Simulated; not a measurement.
Consider the ligand exchange at a B–C bond: `CCB(N)Br` + silanol → `NB(Br)O[SiH3]` + ethane.

Isolated molecules relaxed with PBE0-D4/def2-TZVP; ΔE leaves out vibrations. CCSD(T)/CBS is the MP2 limit (def2-TZVPP, def2-QZVPP) plus CCSD(T) − MP2 in def2-TZVPP, frozen cores. This one scheme is used for every species. DFT in def2-TZVPP. For Br outer-core shells are correlated without core-valence functions, which leaves a few kJ/mol of doubt a bond. Scalar relativity is left out up to krypton. One conformer a species, not always the lowest.

| level | ΔE (kJ/mol) |
| --- | --- |
| PBE0-D4 | -117.2 |
| r2SCANh-D4 | -123.0 |
| r2SCAN0-D4 | -123.5 |
| RPA@PBE/def2-TZVPP | -117.1 |
| MP2/def2-SVP | -134.8 |
| SCS-MP2/def2-TZVPP | -120.8 |
| CCSD/def2-TZVPP | -120.6 |
| MP2/CBS(def2) | -116.4 |

Task: What does CCSD(T)/CBS give? (An estimate is asked.)

Result: The calculation gave: -117.6 kJ/mol. The listed levels differ from it by 0.4, -5.4, -5.9, 0.5, -17.2, -3.2, -3.0, 1.2 kJ/mol.

Largest T1 diagnostic among the species: 0.011.

Leaving LDA and LC-ωPBE aside and taking each functional with its dispersion term where it has one, the values, not all of them listed here, spread over 17.4 kJ/mol, from BHLYP-D4 to revPBE-D4. At CCSD(T), def2-SVP lies −17.5 kJ/mol from the extrapolated value and def2-TZVPP −1.2 kJ/mol. In def2-TZVPP, CCSD(T) changes the Hartree–Fock value by +17.9 kJ/mol (the triples alone add +1.8 kJ/mol) and MP2 changes it by +19.0 kJ/mol.

CCSD(T)/CBS has its own doubt, a few kJ/mol and more with outer-core shells, so smaller differences from it don't rank the levels.

Wall-clock times of runs on species here (6 to 12 atoms): revPBE-D4/def2-TZVPP single point (4 runs), 0.6 to 2.6 s each on 2 to 4 threads; LC-wPBE/def2-TZVPP single point (2 runs), 3.4 to 3.5 s each on 4 threads; PBE0-D4/def2-TZVP relaxation (4 runs), 2.7 to 43 s each on 2 to 4 threads; CCSD(T)/def2-QZVPP single point, 4.8 min on 2 threads. They ran on Arm Neoverse V1 or Arm Neoverse V2 (where recorded). Some hosts were shared, and the program was a development build.
